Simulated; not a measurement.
Reactions of C2H8Si2 (`[SiH3][SiH]1CC1`).

Isolated molecules relaxed with PBE0-D4/def2-TZVP; ΔE leaves out vibrations. CCSD(T)/CBS adds triple-zeta CCSD(T) − MP2 to the extrapolated MP2 energy (def2 sets, frozen cores). This one scheme is used for every species. Functionals use def2-TZVPP. def2 core potentials past Kr. For Sn outer-core shells are correlated without core-valence functions, which leaves a few kJ/mol of doubt a bond. One conformer a species, not always the lowest.

```json
{"reaction": "`[SiH3][SiH]1CC1` + `O[BH][AlH2]` → `[AlH2][BH]O[SiH3]` + `C1C[SiH2]1`", "r2SCAN-D4 (kcal/mol)": "-14.8", "PBE-D4 (kcal/mol)": "-10.5"}
{"reaction": "`[SiH3][SiH]1CC1` + `C[S][Sn][OH]` → `C[S][Sn][O][SiH3]` + `C1C[SiH2]1`", "r2SCAN-D4 (kcal/mol)": "-21.4", "PBE-D4 (kcal/mol)": "-17.0"}
{"reaction": "`[SiH3][SiH]1CC1` → `CC1[SiH2][SiH2]1`", "r2SCAN-D4 (kcal/mol)": "2.9", "PBE-D4 (kcal/mol)": "2.6"}
{"reaction": "`[SiH3][SiH]1CC1` + H₂ → `C1C[SiH2]1` + SiH₄", "r2SCAN-D4 (kcal/mol)": "-0.7", "PBE-D4 (kcal/mol)": "1.1"}
{"reaction": "`[SiH3][SiH]1CC1` + `[OH][SnH3]` → `[SiH3][O][SnH3]` + `C1C[SiH2]1`", "r2SCAN-D4 (kcal/mol)": "-20.7", "PBE-D4 (kcal/mol)": "-16.0"}
{"reaction": "`[SiH3][SiH]1CC1` + `SC1N[SiH2]1` → `S[SiH]1CC1` + `[SiH3]C1N[SiH2]1`", "r2SCAN-D4 (kcal/mol)": "-20.2", "PBE-D4 (kcal/mol)": "-17.5"}
{"reaction": "`[SiH3][SiH]1CC1` + `CO[SiH](Cl)SC` → `CS[SiH]1CC1` + `CO[SiH]([SiH3])Cl`", "r2SCAN-D4 (kcal/mol)": "5.0", "PBE-D4 (kcal/mol)": "4.5"}
{"reaction": "`[SiH3][SiH]1CC1` + HCl → `Cl[SiH]1CC1` + SiH₄", "r2SCAN-D4 (kcal/mol)": "-19.2", "PBE-D4 (kcal/mol)": "-16.2"}
{"reaction": "`[SiH3][SiH]1CC1` + H–F → `F[SiH]1CC1` + SiH₄", "r2SCAN-D4 (kcal/mol)": "-26.8", "PBE-D4 (kcal/mol)": "-21.9"}
{"reaction": "`[SiH3][SiH]1CC1` + H₂S → `S[SiH]1CC1` + SiH₄", "r2SCAN-D4 (kcal/mol)": "-11.2", "PBE-D4 (kcal/mol)": "-9.4"}
```

Task: Give the CCSD(T)/CBS values in the same order. (An estimate is asked.)

Result: the program gave: -16.8, -23.4, 2.5, -2.2, -22.8, -21.0, 4.8, -19.6, -26.4, -11.5 kcal/mol.

Largest T1 diagnostic: 0.016, for `C[S][Sn][OH]`.

Wall-clock times of runs on species here (2 to 13 atoms): PBE-D4/def2-TZVPP single point (22 runs), 0.1 to 6 s each on 2 to 4 threads, plus one NVIDIA H100 GPU for 2 of the runs; r2SCAN-D4/def2-TZVPP single point (22 runs), 0.2 to 9 s each on 2 to 4 threads, plus one NVIDIA H100 GPU for 2 of the runs; PBE0-D4/def2-TZVP relaxation (22 runs), 0.15 to 70 s each on 2 to 4 threads, plus one NVIDIA H100 GPU for 2 of the runs; PBE0-D4/def2-TZVP vibrational analysis (18 runs), 0.15 s to 3.4 min each on 2 to 4 threads. They ran on various AMD EPYC, Arm Neoverse and Intel Xeon processors (where recorded). Some hosts and some GPUs were shared with other jobs. The program was a development build.
